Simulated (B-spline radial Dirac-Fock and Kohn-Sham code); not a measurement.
## Widths and yields of inner-shell holes in Rf⁺

System: the Rf⁺ ion, configuration [Rn] 5f14 6d1 7s2 (predicted ground configuration).

The computed values come from a radial finite-basis atomic code: one-electron (LDA, Dirac) transition rates at Dirac-Fock energies.

Partial widths are in eV. Coster-Kronig decay leaves a hole in the same principal shell; its rates are the weakest part of the model, often 1.5 to 2.5 times too large and more for N holes. Holes without an open Auger channel, or with an unreliable SCF state, are not listed.

```
      hole  radiative  Auger  Coster-Kronig  total  fluorescence yield  lifetime (fs)
    K (1s)        148   2.67              0    150               0.982        0.00438
   L1 (2s)       4.70   2.43           11.5   18.6               0.252         0.0354
L2 (2p1/2)       7.81   3.17           2.56   13.5               0.577         0.0486
L3 (2p3/2)       6.33   5.30              0   11.6               0.544         0.0566
   M1 (3s)      0.256   1.96           19.3   21.5              0.0119         0.0306
M2 (3p1/2)      0.259   2.04           14.9   17.2              0.0150         0.0382
M3 (3p3/2)      0.292   3.20           9.61   13.1              0.0223         0.0502
M4 (3d3/2)      0.415   4.45          0.561   5.43              0.0764          0.121
M5 (3d5/2)      0.376   4.83              0   5.21              0.0722          0.126
   N1 (4s)     0.0193  0.709           14.7   15.4             0.00125         0.0427
N2 (4p1/2)     0.0224  0.750           12.5   13.3             0.00168         0.0494
N3 (4p3/2)     0.0144  0.887           9.36   10.3             0.00141         0.0642
N4 (4d3/2)     0.0106   1.05           5.63   6.69             0.00158         0.0984
N5 (4d5/2)    0.00829   1.20           5.17   6.39             0.00130          0.103
N6 (4f5/2)   0.000366   1.11              0   1.11            0.000329          0.592
N7 (4f7/2)   0.000318   1.18              0   1.18            0.000270          0.560
```
